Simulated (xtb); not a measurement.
xtb input (GFN1-xTB):

```bash
xtb mol.xyz --gfn 1 --sp --chrg -1 --uhf 1
```
mol.xyz:
```
2

Ag    -0.00000000    -0.00000000    -0.66703697
Cl     0.00000000     0.00000000     1.84416103
```

End of the output:

```
         :::::::::::::::::::::::::::::::::::::::::::::::::::::
         ::                     SUMMARY                     ::
         :::::::::::::::::::::::::::::::::::::::::::::::::::::
         :: total energy              -8.288005066357 Eh    ::
         :: gradient norm              0.038736544197 Eh/a0 ::
         :: HOMO-LUMO gap              2.338891432348 eV    ::
         ::.................................................::
         :: SCC energy                -8.288125215864 Eh    ::
         :: -> electrostatic           0.104677490021 Eh    ::
         :: repulsion energy           0.000519124840 Eh    ::
         :: dispersion energy         -0.000398975333 Eh    ::
         :: halogen bond corr.         0.000000000000 Eh    ::
         :: add. restraining           0.000000000000 Eh    ::
         :: total charge              -1.000000000000 e     ::
         :::::::::::::::::::::::::::::::::::::::::::::::::::::

           -------------------------------------------------
          |                Property Printout                |
           -------------------------------------------------

    * Orbital Energies and Occupations

         #    Occupation            Energy/Eh            Energy/eV
      -------------------------------------------------------------
         1        2.0000           -0.6390693             -17.3900
         2        2.0000           -0.2889405              -7.8625
         3        2.0000           -0.2803174              -7.6278
         4        2.0000           -0.2803174              -7.6278
         5        2.0000           -0.1777298              -4.8363
         6        2.0000           -0.1777298              -4.8363
         7        2.0000           -0.1762661              -4.7964
         8        2.0000           -0.1762661              -4.7964
         9        2.0000           -0.1671180              -4.5475
        10        1.0000           -0.0195663              -0.5324 (HOMO)
        11                          0.0663864               1.8065 (LUMO)
        12                          0.0663864               1.8065
        13                          0.1906111               5.1868
        14                          0.2219325               6.0391
        15                          0.2219325               6.0391
        16                          0.2284995               6.2178
        17                          0.2284995               6.2178
        18                          0.2720111               7.4018
      -------------------------------------------------------------
Note: The following floating-point exceptions are signalling: IEEE_UNDERFLOW_FLAG IEEE_DENORMAL
normal termination of xtb
                  HL-Gap            0.0859527 Eh            2.3389 eV
             Fermi-level           -0.0349661 Eh           -0.9515 eV

  Mulliken/CM5 charges         n(s)   n(p)   n(d)
     1Ag   -0.14457 -0.11403   0.954  0.213  9.978
     2Cl   -0.85543 -0.88597   1.980  5.871  0.005

Wiberg/Mayer (AO) data.
largest (>0.10) Wiberg bond orders for each atom

 ---------------------------------------------------------------------------
     #   Z sym  total        # sym  WBO       # sym  WBO       # sym  WBO
 ---------------------------------------------------------------------------
     1  47 Ag   0.292 --     2 Cl   0.292
     2  17 Cl   0.292 --     1 Ag   0.292
 ---------------------------------------------------------------------------

 dipole moment from electron density (au)
     X       Y       Z
   0.0000   0.0000  -2.1408  total (Debye):    5.441

           -------------------------------------------------
          | TOTAL ENERGY               -8.288005066357 Eh   |
          | GRADIENT NORM               0.038736544197 Eh/α |
          | HOMO-LUMO GAP               2.338891432348 eV   |
           -------------------------------------------------

------------------------------------------------------------------------
------------------------------------------------------------------------
 total:
 SCF:
```
